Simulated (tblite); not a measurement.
Al2Cl2F4, singlet, at a GFN2-xTB geometry (such geometries of metal compounds can be far from the true shape); GFN1-xTB (tblite 0.6.0).

tblite was given this input:
```
$ tblite run mol.xyz --method gfn1 --charge 0 --spin 0 --json tblite.json --no-restart

# file mol.xyz
8

Al     1.45964656    -0.00886966     0.00954025
Al    -1.45964656     0.00886966    -0.00954025
Cl     0.00973733     1.60173173    -0.00065421
F      2.23181311    -0.01297337     1.45524415
F      2.25063673    -0.01426459    -1.42594686
Cl    -0.00973733    -1.60173173     0.00065421
F     -2.25063673     0.01426459     1.42594686
F     -2.23181311     0.01297337    -1.45524415
```

Question: Predict the main parts of the log of this tblite run.

Answer: 
```
xTB calculator
 | screened Coulomb repulsion
 | Coulomb electrostatics
 |  * isotropic Klopman-Ohno-Mataga-Nishimoto electrostatics
 |  * onsite third-order electrostatics
 | DFT-D3(BJ) dispersion correction

halogen bonding energy    0.0000000000000E+00 Eh
repulsion energy          5.6731758452176E-02 Eh
dispersion energy        -3.7437557961038E-03 Eh
number of electrons       4.8000000000000E+01 e
integral cutoff           4.0000000000000E+01 bohr

------------------------------------------------------------
  cycle        total energy    energy error   density error
------------------------------------------------------------
      1     -31.84064146240  -3.1893629E+01   6.3197459E-01
      2     -32.09807324454  -2.5743178E-01   3.1031642E-01
      3     -32.09849424737  -4.2100283E-04   1.0074681E-01
      4     -32.07079005186   2.7704196E-02   1.3213915E-01
      5     -32.10613552370  -3.5345472E-02   5.9113179E-02
      6     -32.11511704667  -8.9815230E-03   3.6884532E-03
      7     -32.11514677666  -2.9729989E-05   1.2018091E-03
      8     -32.11515053703  -3.7603633E-06   1.6526797E-05
      9     -32.11515053768  -6.5931971E-10   3.9900614E-06
------------------------------------------------------------

electronic energy        -3.2168138540341E+01 Eh
total energy             -3.2115150537685E+01 Eh

Post processing:
 | Mayer-Wiberg bond orders

[Info] JSON dump of results written to 'tblite.json'
```
